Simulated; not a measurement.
Reaction (formal exchange of groups at the Si–S bond): `F[SiH]([AlH2])S` + `[AlH2][Cl]` → `F[SiH]([AlH2])[AlH][Cl]` + H₂S

Gas-phase electronic energies from the program, PBE0-D4/def2-TZVP geometries. CCSD(T)/CBS is the MP2 limit (def2-TZVPP, def2-QZVPP) plus CCSD(T) − MP2 in def2-TZVPP, frozen cores. This one scheme is used for every species. DFT in def2-TZVPP. B3LYP here is the variant with VWN-RPA as its local correlation; programs differ in this. One conformer a species, not always the lowest. Close contacts that the SMILES don't draw, and that count in the energies: S···Al 2.53 Å in `F[SiH]([AlH2])S`; Cl···Al 2.51 Å in `F[SiH]([AlH2])[AlH][Cl]`.

`F[SiH]([AlH2])S`:

Cartesian coordinates in Å:
```
F -1.098 0.062 -2.142
Si -0.563 -0.691 -0.831
Al -0.273 0.244 1.356
S 1.532 0.122 -0.414
H -0.253 -2.087 -1.244
H -0.586 1.783 1.546
H 0.066 -0.805 2.491
H 1.175 1.372 -0.762
```

`[AlH2][Cl]`:

Z-matrix (Å, degrees):
```
Al
Cl 1 2.097
H 1 1.575 2 117.5
H 1 1.575 2 117.5 3 -180.0
```

`F[SiH]([AlH2])[AlH][Cl]`:

Z-matrix (Å, degrees):
```
Si
Al 1 2.485
Al 1 2.434 2 85.2
F 1 1.614 2 122.3 3 118.8
H 1 1.495 2 116.5 3 -106.6
Cl 2 2.507 1 84.8 3 19.5
H 2 1.586 1 120.4 3 118.9
H 2 1.589 1 114.2 3 -79.1
H 3 1.582 1 155.7 2 146.3
```

H₂S:

```xyz
3

S     0.006   -0.235    0.573
H    -0.234    0.985    0.073
H     0.228   -0.750   -0.646
```

```json
{"level": "PBE0-D4", "ΔE (kJ/mol)": "41.9"}
{"level": "B3LYP-D4", "ΔE (kJ/mol)": "48.9"}
{"level": "PBE", "ΔE (kJ/mol)": "42.1"}
{"level": "B3LYP", "ΔE (kJ/mol)": "52.1"}
{"level": "BHLYP", "ΔE (kJ/mol)": "53.7"}
{"level": "LC-ωPBE", "ΔE (kJ/mol)": "48.1"}
{"level": "SCS-MP2/def2-QZVPP", "ΔE (kJ/mol)": "57.6"}
{"level": "CCSD/CBS(def2)", "ΔE (kJ/mol)": "48.9"}
```

Task: What does CCSD(T)/CBS give? (Estimate.)

Result: Computed: +48.4 kJ/mol. The listed levels differ from it by -6.5, 0.5, -6.3, 3.7, 5.3, -0.3, 9.2, 0.5 kJ/mol.

Largest T1 diagnostic among the species: 0.013.

The D4 term adds −3.2 kJ/mol with B3LYP and −1.9 kJ/mol with PBE0; it sums over pairs of atoms, weighted by their polarisabilities, and B3LYP, whose exchange is more repulsive, gets the larger term. Leaving LDA and LC-ωPBE aside and taking each functional with its dispersion term where it has one, the values, not all of them listed here, spread over 18.0 kJ/mol, from PBE-D4 to B97M-V. LDA lies −4.5 kJ/mol from PBE without D4.

CCSD(T)/CBS has its own doubt, a few kJ/mol and more with outer-core shells, so smaller differences from it don't rank the levels.

Wall-clock times of runs on species here (3 to 9 atoms): PBE-D4/def2-TZVPP single point (4 runs), 0.2 to 3.3 s each; B3LYP-D4/def2-TZVPP single point (4 runs), 0.25 to 7 s each; B97M-V/def2-TZVPP single point (4 runs), 0.55 to 12 s each; CCSD(T)/def2-QZVPP single point (2 runs), 4.3 to 8 s each; MP2/def2-QZVPP single point (2 runs), 17 to 24 s each; PBE0-D4/def2-TZVP vibrational analysis (4 runs), 2.9 s to 2.7 min each. They ran on 2 to 4 threads of Arm Neoverse V1 or Arm Neoverse V2 (where recorded). Some hosts were shared, so the times are rough. The program was a development build.
